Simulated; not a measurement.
Reaction (formal exchange of groups at a Ge–C bond): `O=[CH][GeH2][SeH]` + `BC` → `B[CH2][GeH2][SeH]` + `C=O`

Program: an electronic-structure code. Geometries: PBE0-D4/def2-TZVP. ΔE: electronic, gas phase. CCSD(T)/CBS adds triple-zeta CCSD(T) − MP2 to the extrapolated MP2 energy (def2 sets, frozen cores). This one scheme is used for every species. DFT in def2-TZVPP. B3LYP here is the variant with VWN-RPA as its local correlation; programs differ in this. For Ge, Se outer-core shells are correlated without core-valence functions, which leaves a few kJ/mol of doubt a bond. Scalar relativity is left out up to krypton. One conformer a species, not always the lowest.

`O=[CH][GeH2][SeH]`:

Cartesian coordinates in Å:
```
O -2.294 0.284 -0.343
C -1.340 0.313 0.381
Ge 0.536 0.503 -0.312
Se 1.801 -1.282 0.563
H -1.456 0.195 1.483
H 1.198 1.764 0.266
H 0.519 0.507 -1.845
H 1.037 -2.284 -0.193
```

`BC`:

```xyz
7

B     0.728   -0.148    0.471
C    -0.515    0.170   -0.397
H     1.513   -0.990    0.137
H     0.895    0.392    1.527
H    -0.405   -0.044   -1.462
H    -1.274   -0.542   -0.026
H    -0.943    1.162   -0.250
```

`B[CH2][GeH2][SeH]`:

Z-matrix (Å, degrees):
```
C
Ge 1 1.982
B 1 1.531 2 103.8
H 1 1.093 2 103.0 3 121.3
H 1 1.092 2 104.6 3 -122.6
Se 2 2.360 1 106.9 3 54.3
H 2 1.539 1 109.0 3 172.9
H 2 1.538 1 110.9 3 -66.0
H 3 1.198 1 120.6 2 -90.4
H 3 1.198 1 120.5 2 85.4
H 6 1.469 2 92.9 1 172.8
```

`C=O`:

```xyz
4

C     0.004    0.000   -0.003
O    -0.961   -0.109    0.694
H    -0.001   -0.312   -1.067
H     0.958    0.421    0.375
```

```tsv
level	ΔE (kJ/mol)	difference from CCSD(T)/CBS
PBE-D4	-17.3	13.3
r2SCAN-D4	-18.8	11.8
PBE0-D4	-23.4	7.2
B3LYP-D4	-19.8	10.8
ωB97X-V	-23.2	7.4
ωB97M-V	-24.5	6.1
B2PLYP	-21.2	9.4
PBE	-13.2	17.4
r2SCAN	-17.8	12.8
PBE0	-19.8	10.8
B3LYP	-13.1	17.5
HF/def2-TZVPP	-22.0	8.6
MP2/def2-TZVPP	-35.7	-5.1
SCS-MP2/def2-TZVPP	-32.2	-1.6
CCSD/def2-TZVPP	-30.3	0.3
CCSD(T)/def2-TZVPP	-30.8	-0.2
HF/def2-QZVPP	-21.6	9.0
MP2/def2-QZVPP	-35.4	-4.8
SCS-MP2/def2-QZVPP	-31.8	-1.2
HF/CBS(def2)	-21.5	9.1
MP2/CBS(def2)	-35.4	-4.8
CCSD/CBS(def2)	-30.0	0.6
CCSD(T)/CBS	-30.6	0
```

Largest T1 diagnostic among the species: 0.015.

In def2-TZVPP, CCSD(T) changes the Hartree–Fock value by −8.8 kJ/mol (the triples alone add −0.6 kJ/mol) and MP2 changes it by −13.7 kJ/mol. The D4 term adds −6.7 kJ/mol with B3LYP and −3.6 kJ/mol with PBE0; it sums over pairs of atoms, weighted by their polarisabilities, and B3LYP, whose exchange is more repulsive, gets the larger term.

CCSD(T)/CBS has its own doubt, a few kJ/mol and more with outer-core shells, so smaller differences from it don't rank the levels.

Wall-clock times of runs on species here (4 to 11 atoms): PBE-D4/def2-TZVPP single point (4 runs), 0.4 to 2.9 s each; r2SCAN-D4/def2-TZVPP single point (4 runs), 0.75 to 5.5 s each; B3LYP-D4/def2-TZVPP single point (4 runs), 0.5 to 6.5 s each; wB97M-V/def2-TZVPP single point (4 runs), 1.2 to 15 s each; PBE0-D4/def2-TZVP vibrational analysis (3 runs), 4 s to 3.4 min each; CCSD(T)/def2-TZVPP single point (4 runs), 1 s to 4.7 min each. They ran on 2 to 4 threads of Arm Neoverse V2 (where recorded). Some hosts were shared, and the program was a development build.
